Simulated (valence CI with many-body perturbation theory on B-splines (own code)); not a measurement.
# Mc83+: calculated level list

Calculated by configuration interaction combined with many-body perturbation theory (CI+MBPT): four valence electrons over a frozen Dirac-Fock core [Ar] 3d10, a basis of 11 s, 11 p, 10 d, 8 f, 5 g, 2 h functions for each j, with the one-electron correlation potential Σ1 (screened to all orders), the two-electron term Σ2, the three-electron term Σ3, Breit, model QED; selected single and double excitations, second order for the rest, scaled by the run's own slope (own B-spline code, finite nucleus).

The last digits are not significant, and no measured levels were compared; by estimate large intervals hold to a few tenths of a per cent, small ones and those within an open d or f shell to about a per cent. Among the levels kept, up to 480 cm⁻¹ of a level comes from second order outside the variational space, and about a tenth of that is noise between levels of different J, which matters for small intervals. The list stops below the first excitations out of the core. The start configuration was taken from a lighter ion of the sequence.

Levels 46 to 90 of 145, with energies above the lowest level, (4s^2 4p1/2^2) J=0. "Leading %" is the weight of the configuration and term that name the level; weights of strongly mixed levels are sums over their largest components and can fall short. In the jj column 3d3/2^4 stands for four electrons in 3d with j = 3/2.

```
No.  Configuration  Term  J  E (eV)  Leading %                    Leading jj      g    Second component
 46      4s2.4p.4d   1P°  1  2779.2         61       4s^2 4p3/2 4d5/2 (99 %)  1.072  27 % 4s2.4p.4d 3P°
 47      4s.4p2.4d    3D  1  2780.4         27   4s 4p1/2 4p3/2 4d3/2 (99 %)  1.069   13 % 4s.4p2.4d 5F
 48      4s.4p2.4d    3D  2  2783.6         31   4s 4p1/2 4p3/2 4d3/2 (96 %)  1.329   17 % 4s.4p2.4d 5P
 49      4s.4p2.4d    3D  1  2784.6         34   4s 4p1/2 4p3/2 4d3/2 (99 %)  1.337   24 % 4s.4p2.4d 5P
 50      4s.4p2.4d    3F  3  2784.8         26   4s 4p1/2 4p3/2 4d3/2 (99 %)  1.133   20 % 4s.4p2.4d 3D
 51      4s.4p2.4d    3D  1  2808.7         35   4s 4p1/2 4p3/2 4d3/2 (99 %)  1.009   27 % 4s.4p2.4d 1P
 52      4s.4p2.4d    3F  2  2810.6         30   4s 4p1/2 4p3/2 4d3/2 (92 %)  0.998   19 % 4s.4p2.4d 1D
 53      4s.4p2.4d    3P  0  2813.6         68   4s 4p1/2 4p3/2 4d3/2 (85 %)          17 % 4s.4p2.4d 1S
 54        4s2.4d2    3F  2  2891.0         63           4s^2 4d3/2^2 (91 %)  0.790     24 % 4s2.4d2 1D
 55        4s2.4d2    3P  0  2908.8         57           4s^2 4d3/2^2 (91 %)            34 % 4s2.4d2 1S
 56      4s.4p2.4d    5D  4  2929.3         46  4s 4p1/2 4p3/2 4d5/2 (100 %)  1.374   34 % 4s.4p2.4d 5F
 57      4s.4p2.4d    3G  5  2948.7         65   4s 4p1/2 4p3/2 4d5/2 (99 %)  1.253   35 % 4s.4p2.4d 5F
 58      4s.4p2.4d    3P  2  2949.4         35   4s 4p1/2 4p3/2 4d5/2 (98 %)  1.364   17 % 4s.4p2.4d 5P
 59      4s.4p2.4d    3F  3  2959.5         39   4s 4p1/2 4p3/2 4d5/2 (99 %)  1.297   29 % 4s.4p2.4d 5P
 60      4s.4p2.4d    3D  3  2967.2         62   4s 4p1/2 4p3/2 4d5/2 (99 %)  1.285   10 % 4s.4p2.4d 5D
 61      4s.4p2.4d    3P  1  2969.7         32   4s 4p1/2 4p3/2 4d5/2 (99 %)  1.158   29 % 4s.4p2.4d 3D
 62      4s.4p2.4d    3F  4  2971.9         38   4s 4p1/2 4p3/2 4d5/2 (97 %)  1.151   37 % 4s.4p2.4d 1G
 63      4s.4p2.4d    1D  2  2974.1         33   4s 4p1/2 4p3/2 4d5/2 (98 %)  1.090   16 % 4s.4p2.4d 3F
 64      4s.4p2.4d    3D  3  2979.1         42   4s 4p1/2 4p3/2 4d5/2 (98 %)  1.233   25 % 4s.4p2.4d 3F
 65      4s.4p2.4d    3F  4  2983.0         61   4s 4p1/2 4p3/2 4d5/2 (96 %)  1.181   22 % 4s.4p2.4d 3G
 66      4s.4p2.4d    3D  1  2984.9         36   4s 4p1/2 4p3/2 4d5/2 (97 %)  0.957   23 % 4s.4p2.4d 1P
 67         4p3.4d   3D°  2  2993.4         30    4p1/2^2 4p3/2 4d3/2 (92 %)  1.028     18 % 4p3.4d 3F°
 68      4s.4p2.4d    3S  1  2996.6         29   4s 4p1/2 4p3/2 4d5/2 (98 %)  1.292   18 % 4s.4p2.4d 3D
 69      4s.4p2.4d    3P  0  2996.8         53   4s 4p1/2 4p3/2 4d5/2 (97 %)          41 % 4s.4p2.4d 1S
 70      4s.4p2.4d    3D  2  2998.9         39   4s 4p1/2 4p3/2 4d5/2 (96 %)  1.159   26 % 4s.4p2.4d 1D
 71         4p3.4d   3P°  0  3000.1         62    4p1/2^2 4p3/2 4d3/2 (94 %)            22 % 4p3.4d 5D°
 72      4s.4p2.4d    1F  3  3000.6         46   4s 4p1/2 4p3/2 4d5/2 (96 %)  1.064   26 % 4s.4p2.4d 3F
 73      4s.4p2.4d    3P  2  3003.5         44   4s 4p1/2 4p3/2 4d5/2 (97 %)  1.181   17 % 4s.4p2.4d 3F
 74         4p3.4d   3D°  1  3005.1         35    4p1/2^2 4p3/2 4d3/2 (96 %)  1.065     27 % 4p3.4d 3P°
 75         4p3.4d   3F°  3  3006.3         27    4p1/2^2 4p3/2 4d3/2 (97 %)  1.059     22 % 4p3.4d 3G°
 76      4s.4p.4d2   5G°  2  3052.8         51       4s 4p1/2 4d3/2^2 (96 %)  0.543  35 % 4s.4p.4d2 3F°
 77        4s2.4d2    3F  3  3069.5         45       4s^2 4p3/2 4f5/2 (53 %)  1.023   26 % 4s2.4p.4f 3F
 78      4s.4p.4d2   3G°  3  3071.1         26       4s 4p1/2 4d3/2^2 (98 %)  0.970  21 % 4s.4p.4d2 5G°
 79        4s2.4d2    1G  4  3071.7         37       4s^2 4p3/2 4f5/2 (49 %)  1.031   27 % 4s2.4p.4f 3G
 80      4s2.4p.4f    3F  2  3079.9         28       4s^2 4p3/2 4f5/2 (54 %)  0.997     20 % 4s2.4d2 3P
 81      4s.4p.4d2   3P°  0  3089.0         52       4s 4p1/2 4d3/2^2 (94 %)         39 % 4s.4p.4d2 5D°
 82        4s2.4d2    3F  3  3089.3         49       4s^2 4d3/2 4d5/2 (49 %)  1.023   21 % 4s2.4p.4f 3F
 83        4s2.4d2    3P  1  3089.7         55       4s^2 4d3/2 4d5/2 (55 %)  1.060   42 % 4s2.4p.4f 3D
 84      4s2.4p.4f    3D  1  3091.6         57       4s^2 4p3/2 4f5/2 (57 %)  0.911     40 % 4s2.4d2 3P
 85        4s2.4d2    3P  2  3092.7         26       4s^2 4d3/2 4d5/2 (51 %)  1.048   22 % 4s2.4p.4f 3D
 86      4s.4p.4d2   3D°  1  3099.8         29       4s 4p1/2 4d3/2^2 (99 %)  0.923  16 % 4s.4p.4d2 5F°
 87      4s.4p.4d2   3D°  1  3101.9         31       4s 4p1/2 4d3/2^2 (97 %)  0.924  17 % 4s.4p.4d2 5F°
 88        4s2.4d2    1G  4  3106.8         36       4s^2 4p3/2 4f5/2 (47 %)  1.056   29 % 4s2.4p.4f 3G
 89      4s.4p.4d2   3D°  2  3107.2         28       4s 4p1/2 4d3/2^2 (96 %)  1.119  14 % 4s.4p.4d2 5F°
 90      4s2.4p.4f    3G  5  3145.5         99       4s^2 4p3/2 4f7/2 (99 %)  1.187
```

Where two levels of one J and parity lie close, their mixing, g and order are uncertain.

Timing: the calculation behind this took 2.2 min of wall time on one thread of Arm Neoverse V2. The host was shared, so the time is rough.
